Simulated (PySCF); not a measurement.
# Quadrupolar nuclei of `C=C(C)/C(=C/F)OC` in NMR

Compound: C6H9FO.
Cartesian coordinates in Å at the GFN2-xTB level; atoms count from 1:
```
atom  x, y, z in Å
C1    -0.518   -1.964    0.811
C2    -0.765   -0.850    0.126
C3    -2.008   -0.704   -0.702
C4     0.190    0.276    0.170
C5    -0.062    1.393   -0.521
F6     0.735    2.491   -0.561
O7     1.268    0.014    0.956
C8     2.270    0.996    1.101
H9    -1.202   -2.795    0.793
H10    0.369   -2.075    1.406
H11   -2.604   -1.610   -0.633
H12   -1.759   -0.536   -1.748
H13   -2.611    0.132   -0.352
H14   -0.938    1.538   -1.127
H15    3.012    0.557    1.766
H16    1.876    1.911    1.552
H17    2.740    1.239    0.145
```

Computed at PBE0/pcSseg-1 (PySCF, non-relativistic):

| atom | environment | nucleus | spin I | Q (b) | CQ = χzz (MHz) | η |
| --- | --- | --- | --- | --- | --- | --- |
| O7 | ether oxygen | 17O | 5/2 | -0.0256 | -11.840 | 0.731 |

Question: At 11.75 T, set νQ = 3|CQ|/[2I(2I − 1)] beside the Larmor frequency (|g| × 7.62259 MHz/T × B; g(17O) = −0.75752), and give PQ = |CQ|√(1 + η²/3).

Answer: 
```csv
atom,PQ (MHz),νQ (MHz),ν0 (MHz),νQ/ν0
O7,12.85,1.776,67.85,0.026
```

For O7: PQ = 11.84 × 1.0855, νQ = 11.84 × 0.1500, ν0 = 5.7742 MHz/T × 11.75 T.

Question: Second-order quadrupolar shift of the central transition's centre of gravity (half-integer spins, νQ < ν0/10) at 11.75, 14.1 and 18.8 T.

Answer: δ = −(3/40)(PQ/ν0)² [I(I + 1) − 3/4]/[I²(2I − 1)²], in ppm:

```json
{"site": "17O at O7", "11.75 T": "-215", "14.1 T": "-150", "18.8 T": "-84.1"}
```

Question: Take a correlation time of 8 ps, isotropic tumbling and extreme narrowing. What quadrupolar relaxation rates and linewidths follow?

Answer: Rate = (3π²/10) PQ² τc (2I + 3)/[I²(2I − 1)], the same for T1 and T2; width = rate/π.

```tsv
site	spin factor (2I + 3)/[I²(2I − 1)]	1/T1 (s⁻¹)	T1 (ms)	linewidth (Hz)
17O at O7	0.320	1250	0.799	399
```

Solvent, lattice and vibrations would change these gradients. The structure is a single GFN2-xTB conformer in the gas phase; no vibrational or solvent corrections. GFN2-xTB bond lengths can be off by several hundredths of an ångström, more for odd bonds, and the gradients follow them. With a basis this small, the couplings can be 20 % off.

These values come from a run that also computed NMR shieldings. Time: 22 s. Hardware: one thread of an x86-64 server, no GPU, shared host.
